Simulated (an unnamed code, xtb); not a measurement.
One start relaxed at several levels (xtb for GFN2-xTB, else the unnamed code in def2-TZVP with def2 ECPs; the unnamed code runs unrestricted): HI2Si (intended: SMILES I[SiH]I), bond Si2-I3 stretched by 1.4 A.

```xyz
4

I      0.8584    -1.8531     1.3517
Si    -0.2591     0.2718     0.7406
I      1.0697     1.6219    -2.6433
H     -1.6692    -0.0404     0.5510
```
Charge 0, spin multiplicity 2.

Bonds are judged by distance (1.2 times the sum of covalent radii, 1.32 for bridging hydrogen, 1.5 where pieces are held stiffly; atoms across a flat four-ring of two O, N, S or halogen bridges, and doubly bridged s-block atoms, are not joined).

The multiplicity alone is fixed; the levels may sit in different spatial states.

```tsv
level	first stationary point	lowering from it (kcal/mol)	final structure	point group	I–Si bonds (Å)	Si–H bonds (Å)	lowest mode (cm⁻¹)	rough cost (core-s, shared machine)
GFN2-xTB	minimum	0.0	same bonds	Cs	2.477	1.455	69	-
PBE	minimum	0.0	same bonds	Cs	2.459	1.505	76	200
PBE0	minimum	0.0	same bonds	Cs	2.435	1.491	80	300
```

Spin–orbit coupling is left out, which matters for heavy atoms.
GFN2-xTB: This xTB method has no spin polarisation; the multiplicity only sets the occupations.
PBE, PBE0: At the end point <S²> = 0.75.
